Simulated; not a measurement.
Ideal-gas functions of `B1C=CC1` at 600 K and 1 bar, from a frequency run at PBE0-D4/def2-TZVP.

Molar mass 51.88 g/mol, point group C1 (symmetry number 1), electronic degeneracy 1, moments of inertia 30.141, 45.847, 67.479 u Å². Harmonic wavenumbers (cm⁻¹, unscaled): 376, 591, 735, 838, 852, 899, 932, 953, 1022, 1050, 1066, 1127, 1188, 1307, 1465, 1527, 2644, 3103, 3116, 3170, 3258.

Use S(trans) = R[1.5 ln M + 2.5 ln T − 1.1517]; rotational temperatures θ = 24.2544 K / I; S(rot) = R[ln(√π/σ · √(T³/θAθBθC)) + 1.5]; for each mode x = 1.438777 ν̃/T, S = R[x/(eˣ − 1) − ln(1 − e⁻ˣ)] and H = RT x/(eˣ − 1); 1 cm⁻¹ = 0.0119627 kJ/mol; R = 8.31446 J/(mol·K).

Q: By hand: the entropy, in J/(mol·K).

A: Translation 172.6. Rotation: θ = 0.8047, 0.529, 0.3594 K, giving 104.8. Vibration, mode by mode: 9.45, 6.08, 4.60, 3.78, 3.68, 3.37, 3.17, 3.04, 2.67, 2.54, 2.46, 2.19, 1.95, 1.56, 1.15, 1.02, 0.11, 0.04, 0.04, 0.04, 0.03, in all 53.0. Electronic 0.0. Sum 330.4 J/(mol·K).

Q: By hand: H − E and G − E in kJ/mol, counted from the electronic energy.

A: Zero-point energy ½ × 31219 × 0.0119627 = 186.7; thermal vibration 21.3; translation, rotation and pV give 4 RT = 20.0. H − E = 228.0 kJ/mol, and G − E = 228.0 − 600 × 330.4/1000 = 29.8 kJ/mol.

Vibration gives 16 % of the entropy. The sum counts one conformer and one mirror image; others add a mixing term.

Wall times of runs on this molecule (9 atoms): PBE0-D4/def2-TZVP relaxation, 23 s; PBE0-D4/def2-TZVP vibrational analysis, 1.8 min. They ran on 2 threads of Arm Neoverse V1. The hosts were shared, so the times are rough. The program was a development build.
